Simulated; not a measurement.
Reaction (ligand exchange at a Ge–C bond): `FC[CH2][GeH2][F]` + `BO` → `B[O][GeH2][F]` + `CCF`

Program: an electronic-structure code. Geometries: PBE0-D4/def2-TZVP. ΔE: electronic, gas phase. CBS: MP2 limit from def2 TZ/QZ plus the TZ coupled-cluster correction, frozen cores. This one scheme is used for every species. DFT in def2-TZVPP. For Ge outer-core shells are correlated without core-valence functions, which leaves a few kJ/mol of doubt a bond. Scalar relativity is left out up to krypton. Each species was taken in one conformer, which may not be the lowest.

`FC[CH2][GeH2][F]`:

Cartesian coordinates in Å:
```
F -0.371 2.342 1.090
C -0.107 0.985 0.986
C -0.107 0.568 -0.460
Ge 0.268 -1.330 -0.691
F -0.966 -2.175 0.213
H -0.877 0.456 1.555
H 0.865 0.807 1.459
H -1.079 0.774 -0.914
H 0.648 1.131 -1.018
H 1.604 -1.768 -0.070
H 0.123 -1.790 -2.149
```

`BO`:

```xyz
5

B     0.237    0.347   -0.023
O    -0.124   -0.874    0.420
H     1.225    0.823    0.454
H    -0.416    0.914   -0.857
H    -0.923   -1.211    0.006
```

`B[O][GeH2][F]`:

```xyz
8

B     1.538    0.066    0.336
O     0.587   -0.429   -0.481
Ge   -1.143   -0.032   -0.384
F    -1.836   -1.268    0.608
H     2.662   -0.322    0.186
H     1.256    0.879    1.181
H    -1.340    1.301    0.342
H    -1.723   -0.194   -1.787
```

`CCF`:

Cartesian coordinates in Å:
```
C -0.465 -0.472 -0.392
C 0.388 0.496 0.381
F 1.676 -0.001 0.508
H -1.479 -0.077 -0.490
H -0.518 -1.435 0.120
H -0.059 -0.631 -1.393
H -0.001 0.657 1.391
H 0.459 1.463 -0.126
```

```tsv
level	ΔE (kcal/mol)	difference from CCSD(T)/CBS
PBE-D4	-9.6	1.2
r2SCAN-D4	-11.6	-0.8
PBE0-D4	-10.1	0.7
ωB97X-V	-11.8	-1.0
ωB97M-V	-11.2	-0.4
B2PLYP	-12.7	-1.9
PBE	-10.0	0.8
r2SCAN	-11.8	-1.0
MP2/def2-TZVPP	-11.7	-0.9
SCS-MP2/def2-TZVPP	-12.9	-2.1
CCSD(T)/def2-TZVPP	-11.7	-0.9
MP2/def2-QZVPP	-11.3	-0.5
SCS-MP2/def2-QZVPP	-12.5	-1.7
HF/CBS(def2)	-16.6	-5.8
MP2/CBS(def2)	-10.7	0.1
CCSD/CBS(def2)	-11.1	-0.3
CCSD(T)/CBS	-10.8	0
```

Largest T1 diagnostic among the species: 0.014.

In def2-TZVPP, CCSD(T) changes the Hartree–Fock value by +4.4 kcal/mol (the triples alone add +0.3 kcal/mol) and MP2 changes it by +4.5 kcal/mol.

CCSD(T)/CBS has its own doubt, a few kJ/mol and more with outer-core shells, so smaller differences from it don't rank the levels.

Wall-clock times of runs on species here (5 to 11 atoms): PBE-D4/def2-TZVPP single point (4 runs), 0.75 to 3.1 s each on 2 to 4 threads; r2SCAN-D4/def2-TZVPP single point (4 runs), 1.5 to 6 s each on 2 to 4 threads; wB97X-V/def2-TZVPP single point (4 runs), 2.3 to 10 s each on 2 to 4 threads; PBE0-D4/def2-TZVP relaxation (4 runs), 3.9 to 57 s each on 2 to 4 threads; PBE0-D4/def2-TZVP vibrational analysis (3 runs), 13 s to 2 min each on 2 threads; CCSD(T)/def2-TZVPP single point (4 runs), 2.5 s to 5.7 min each on 2 to 4 threads. The processor was Arm Neoverse V1 (where recorded). Some hosts were shared, and the program was a development build.
